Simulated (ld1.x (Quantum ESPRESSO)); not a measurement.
dysprosium (Dy) TM semilocal: all-electron and pseudo phase curves

ld1.x (Quantum ESPRESSO) 7.5 input, shortened:

```
&input
   title='Dy', zed=66., rel=1, dft='PBE', iswitch=3,
   config='[Xe] 4f9 5d1 6s2 6p0'
 /
 &inputp
   pseudotype=1, tm=.true., lloc=1,
   nlcc=.true., rcore=1.30
 /
3
5S  1  0   2.00   0.00  1.60  1.60  0.0
5D  3  2   1.00   0.00  2.45  2.45  0.0
5P  2  1   6.00   0.00  2.15  2.15  0.0
 &test
   configts(1)='5s2 5p6 5d1 6s2 6p0'
 /
```

Occupied shells without a wave of their own: 6s. They enter only through the test configuration that unscreens the potential, and ld1.x also counts them in the model core charge.

The phase is arctan(r·u′/u) with u = r·R(r), unwrapped; energies in Ry, scanned from -6 to 5 Ry. A pole is an energy at which the radial function vanishes at the test radius. The pseudo phase is shifted by a multiple of π to meet the all-electron one at the reference energy, and phase errors are pseudo minus all-electron; the curves can meet again beyond the range given. Levels narrower than the energy grid can be missing from the lists of poles.

```tsv
channel	radius (bohr)	reference energy (Ry)	poles, all-electron	poles, pseudo	unbroken range about the reference energy with phases within 0.05 rad	phase error 1 Ry above the reference energy (rad)
s	2.66	-3.88	-3.80, 3.42	-3.80, 2.91	below -0.4	-0.001
p	2.66	-2.10	-1.85	-1.85, 4.18	below 0.4	-0.004
d	2.66	-0.17	0.86	0.86	below 3.1	-0.001
```

ld1.x takes every shell without a wave as core, so the model core holds the 6s electrons as well and exchange and correlation see them twice. This cancels in the reference configuration, but the file is broken for other ones, and its errors say nothing about a proper core correction.

Phases in the s channel:

| E (Ry) | all-electron | pseudo |
| --- | --- | --- |
| -6.00 | 1.394 | 1.393 |
| -5.74 | 1.387 | 1.387 |
| -5.48 | 1.379 | 1.379 |
| -5.22 | 1.370 | 1.370 |
| -4.96 | 1.358 | 1.358 |
| -4.70 | 1.341 | 1.340 |
| -4.44 | 1.310 | 1.310 |
| -4.18 | 1.221 | 1.221 |
| -3.92 | -1.057 | -1.057 |
| -3.66 | -1.671 | -1.671 |
| -3.40 | -1.733 | -1.733 |
| -3.14 | -1.763 | -1.763 |
| -2.88 | -1.785 | -1.786 |
| -2.62 | -1.805 | -1.806 |
| -2.36 | -1.826 | -1.828 |
| -2.10 | -1.849 | -1.852 |
| -1.84 | -1.876 | -1.879 |
| -1.58 | -1.909 | -1.913 |
| -1.32 | -1.950 | -1.957 |
| -1.06 | -2.004 | -2.015 |
| -0.80 | -2.079 | -2.098 |
| -0.54 | -2.191 | -2.225 |
| -0.28 | -2.368 | -2.435 |
| -0.02 | -2.666 | -2.801 |
| 0.24 | -3.139 | -3.347 |
| 0.50 | -3.661 | -3.849 |
| 0.76 | -4.029 | -4.158 |
| 1.02 | -4.247 | -4.336 |
| 1.28 | -4.380 | -4.447 |
| 1.54 | -4.468 | -4.522 |
| 1.80 | -4.530 | -4.577 |
| 2.06 | -4.577 | -4.619 |
| 2.32 | -4.613 | -4.652 |
| 2.58 | -4.642 | -4.681 |
| 2.84 | -4.667 | -4.706 |
| 3.10 | -4.689 | -4.728 |
| 3.36 | -4.708 | -4.750 |
| 3.62 | -4.726 | -4.771 |
| 3.88 | -4.742 | -4.792 |
| 4.14 | -4.758 | -4.814 |
| 4.40 | -4.774 | -4.840 |
| 4.66 | -4.790 | -4.868 |
| 4.92 | -4.806 | -4.904 |

Time and hardware: the calculation behind this took 2.5 s of wall time on one thread (processor not recorded).
